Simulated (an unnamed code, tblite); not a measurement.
Two members of one family (Tetraethynylporphyrin complexes), computed with the unnamed code in the gas phase. The two geometries come from different levels. HOMO and LUMO are taken over both spins. Binding counts from free atoms in the multiplicity of their measured ground term, without zero-point energy. Singlets are spin-restricted. Sets without diffuse functions give affinities that are too small. The spins of the ions were chosen, not always searched. Names give formal oxidation states. A dash marks a value that wasn't run or was left out as unsound. The structures are stationary points that may keep the symmetry of their start. Remarks come from the PBE and PBE0 runs and from stability tests at other levels; not every state was tested. HOMO above LUMO (over both spins in singlets and doublets, within one spin in higher multiplets; at PBE or PBE0), or a gap under 0.15 eV within one spin, warns that the state may not be the lowest or that an electron is smeared out.

First: Co tetraethynylporphyrin (doublet, charge 0, PBE-D4/def2-SVP geometry; reduced ion triplet).

```csv
atom,x (Å),y (Å),z (Å)
C1,-0.886,4.813,3.649
C2,-0.705,3.847,2.915
C3,-0.497,2.722,2.061
C4,-1.608,1.947,1.685
C5,-2.947,2.244,2.123
C6,-3.756,1.293,1.566
C7,-2.898,0.430,0.795
N8,-1.575,0.830,0.866
C9,-3.383,-0.675,0.074
C10,-4.784,-0.951,0.102
C11,-5.988,-1.184,0.127
C12,-2.542,-1.516,-0.674
C13,-3.035,-2.652,-1.412
C14,-1.946,-3.227,-2.008
C15,-0.806,-2.434,-1.626
N16,-1.170,-1.381,-0.804
C17,0.499,-2.726,-2.058
C18,0.705,-3.853,-2.910
C19,0.881,-4.821,-3.642
C20,1.609,-1.949,-1.684
C21,2.948,-2.243,-2.127
C22,3.756,-1.288,-1.572
C23,2.899,-0.427,-0.800
N24,1.576,-0.831,-0.868
C25,3.384,0.678,-0.078
C26,4.784,0.956,-0.108
C27,5.986,1.196,-0.130
C28,2.543,1.516,0.674
C29,3.036,2.650,1.414
C30,1.948,3.223,2.013
C31,0.808,2.430,1.630
N32,1.171,1.379,0.804
H33,-1.046,5.665,4.295
H34,-3.211,3.081,2.777
H35,-4.840,1.165,1.653
H36,-7.048,-1.391,0.151
H37,-4.087,-2.950,-1.454
H38,-1.895,-4.109,-2.653
H39,1.037,-5.674,-4.287
H40,3.211,-3.082,-2.779
H41,4.839,-1.159,-1.664
H42,7.046,1.407,-0.150
H43,4.089,2.948,1.454
H44,1.898,4.104,2.661
Co45,0.001,-0.001,0.000
```

```json
{"level": "PBE-D4/def2-SVP", "HOMO (eV)": "-4.78", "LUMO (eV)": "-3.96", "gap (eV)": "0.82", "vertical EA (eV)": "–", "binding per atom (eV)": "5.98"}
{"level": "r2SCAN-D4/def2-SVP", "HOMO (eV)": "-5.16", "LUMO (eV)": "-3.36", "gap (eV)": "1.81", "vertical EA (eV)": "1.87", "binding per atom (eV)": "5.71"}
{"level": "r2SCAN-D4/def2-mTZVP", "HOMO (eV)": "-5.25", "LUMO (eV)": "-3.37", "gap (eV)": "1.87", "vertical EA (eV)": "–", "binding per atom (eV)": "5.56"}
{"level": "B3LYP-D4/6-31G", "HOMO (eV)": "-5.28", "LUMO (eV)": "-2.62", "gap (eV)": "2.66", "vertical EA (eV)": "–", "binding per atom (eV)": "5.42"}
{"level": "PBE0-D4/def2-SVP", "HOMO (eV)": "-5.74", "LUMO (eV)": "-2.88", "gap (eV)": "2.86", "vertical EA (eV)": "1.88", "binding per atom (eV)": "5.78"}
```

Metal–donor distances: 4 × N 1.98 Å. The relaxed quartet lies at -0.38 eV (BHLYP-D4/def2-SVP) to 0.70 eV (PBE-D4/def2-SVP) from the doublet, so the order hangs on the level. Remarks: gap within one spin near zero at PBE or PBE0 (-1 triplet), HOMO above LUMO (-1 triplet).

Second: MnN tetraethynylporphyrin (singlet, charge 0, r2SCAN-D4/def2-SVP geometry).

```xyz
46

C     6.026   -0.472   -0.704
C     4.819   -0.382   -0.566
C     3.408   -0.275   -0.401
C     2.890   -0.236    0.903
C     3.714   -0.326    2.076
C     2.871   -0.259    3.146
C     1.544   -0.129    2.611
N     1.561   -0.126    1.237
C     0.399   -0.039    3.419
C     0.566   -0.041    4.834
C     0.712   -0.043    6.044
C    -0.903    0.045    2.901
C    -2.076    0.092    3.729
C    -3.144    0.163    2.884
C    -2.608    0.159    1.550
N    -1.236    0.075    1.566
C    -3.413    0.217    0.402
C    -4.824    0.317    0.567
C    -6.032    0.403    0.710
C    -2.895    0.170   -0.903
C    -3.726    0.187   -2.076
C    -2.882    0.122   -3.146
C    -1.550    0.065   -2.612
N    -1.564    0.085   -1.237
C    -0.404   -0.017   -3.420
C    -0.569   -0.016   -4.835
C    -0.711   -0.016   -6.045
C     0.898   -0.113   -2.901
C     2.064   -0.238   -3.729
C     3.133   -0.311   -2.883
C     2.602   -0.229   -1.551
N     1.232   -0.117   -1.567
H     7.091   -0.550   -0.826
H     4.797   -0.433    2.062
H     3.108   -0.299    4.208
H     0.840   -0.042    7.110
H    -2.064    0.066    4.817
H    -4.204    0.209    3.122
H    -7.096    0.480    0.835
H    -4.812    0.237   -2.063
H    -3.122    0.105   -4.207
H    -0.835   -0.014   -7.112
H     2.048   -0.272   -4.817
H     4.188   -0.418   -3.122
Mn    0.026    0.370   -0.002
N     0.132    1.845   -0.009
```

**Question.** Estimate the same table for the second.

**Answer.** 
| level | HOMO (eV) | LUMO (eV) | gap (eV) | vertical EA (eV) | binding per atom (eV) |
| --- | --- | --- | --- | --- | --- |
| PBE-D4/def2-SVP | -4.49 | -3.42 | 1.06 | – | 5.93 |
| r2SCAN-D4/def2-SVP | -5.10 | -3.47 | 1.63 | 1.99 | 5.64 |
| r2SCAN-D4/def2-mTZVP | -5.14 | -3.48 | 1.67 | – | 5.49 |
| B3LYP-D4/6-31G | -5.36 | -2.76 | 2.60 | – | 5.35 |
| PBE0-D4/def2-SVP | -5.81 | -2.98 | 2.83 | 1.98 | 5.69 |

Metal–donor distances: 5 × N 1.48 to 2.03 Å. Remarks: restricted SCF unstable in HF, spin-contaminated (⟨S²⟩ up to 2.64) (triplet), gap within one spin near zero at PBE or PBE0 (-1 doublet), HOMO above LUMO (-1 doublet).

Timing, on AMD EPYC 7R13: PBE-D4/def2-SVP single point in the unnamed code (4 runs, 45 to 46 atoms), 6 to 20 s each on one NVIDIA H100 GPU, with 2 threads; r2SCAN-D4/def2-mTZVP single point in the unnamed code (2 runs, 45 to 46 atoms), 9.5 to 25 s each on one NVIDIA H100 GPU, with 2 threads; r2SCAN-D4/def2-SVP single point in the unnamed code (6 runs, 45 to 46 atoms), 11 to 29 s each on one NVIDIA H100 GPU, with 2 threads; B3LYP-D4/def2-SVP single point in the unnamed code (2 runs, 45 atoms), 13 to 27 s each on one NVIDIA H100 GPU, with 2 threads; BHLYP-D4/def2-SVP single point in the unnamed code (2 runs, 45 atoms), 21 to 62 s each on one NVIDIA H100 GPU, with 2 threads; PBE-D4/def2-SVP relaxation in the unnamed code (45 atoms), 68 s on one NVIDIA H100 GPU, with 2 threads. Each time covers all that its run computed. The hosts and some GPUs were shared, and the unnamed code was a development build.
